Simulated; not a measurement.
Starting geometry of a relaxation: [Al(Me)2H]+ (intended: bonds 2 Al–C, 1 Al–H, 6 C–H), every atom displaced at random, sigma 0.40 A.

```xyz
10

Al     0.6472    -0.6594     0.1779
C     -0.7399    -2.7951     0.6022
H     -0.5021    -2.5599    -0.5985
H     -1.7528    -1.1223     1.0599
H      0.8181    -1.9365     1.0470
C      0.1551     1.5643    -0.3177
H      0.6489     3.0038    -1.3142
H      0.0872     2.8622     0.2139
H     -1.0276     2.3334    -0.4439
H      1.6658    -0.6905    -0.4265
```
Charge +1, spin multiplicity 2.

**Question.** Does this structure survive relaxation with PBE0/def2-TZVP, unrestricted as run, and what comes out?

**Answer.** After 41 energy evaluations the energy has fallen by 1621.0 kJ/mol and the intended bonds are there. Against the start: No longer counted as bonds: Al1–H5 (1.55 → 2.47 Å). Newly counted as bonds: Al1–C2 (2.58 → 1.93 Å), C2–H4 (2.01 → 1.09 Å), C2–H5 (1.83 → 1.10 Å), C6–H7 (1.82 → 1.09 Å), C6–H8 (1.40 → 1.09 Å), C6–H9 (1.42 → 1.08 Å). The end point (Cs): minimum.

Final geometry:
```xyz
10

Al     0.9268    -0.2503     0.0258
C     -0.4526    -1.5280     0.4414
H     -1.1215    -1.6820    -0.4085
H     -1.0424    -1.2096     1.3042
H      0.0534    -2.4715     0.6783
C     -0.1622     1.6518    -0.4475
H      0.2492     1.7401    -1.4539
H      0.3232     2.2283     0.3413
H     -1.2179     1.4253    -0.3423
H      2.4440     0.0959    -0.1388
```

At the end point <S²> = 0.76. Bonds are judged by distance (1.2 times the sum of covalent radii, 1.32 for bridging hydrogen, 1.5 where pieces are held stiffly; atoms across a flat four-ring of two O, N, S or halogen bridges, and doubly bridged s-block atoms, are not joined).
